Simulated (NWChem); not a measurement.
|  | SMILES | formula | geometry optimised at |
|---|---|---|---|
| A | O=C1C=CC=C1 | C5H4O | B3LYP/6-31G* (spherical d) |
| B | F[SiH](F)C[SiH3] | CH6F2Si2 | PBE-D3(BJ)/def2-SVP |
| C | C[SiH](O)O | CH6O2Si | PBE0/def2-SVP |
| D | N#CC[Si@@H](F)Cl | C2H3ClFNSi | PBE0/def2-SVP |

### Question
Rank by solvation free energy in water, lowest first, as NWChem gives it at PBE0/6-31G* with SMD on gas-phase geometries. Flexible species stand in one conformer each, which need not be the lowest.

### Answer
C (-9.2 kcal/mol), D (-4.2 kcal/mol), A (-3.3 kcal/mol), B (0.5 kcal/mol)
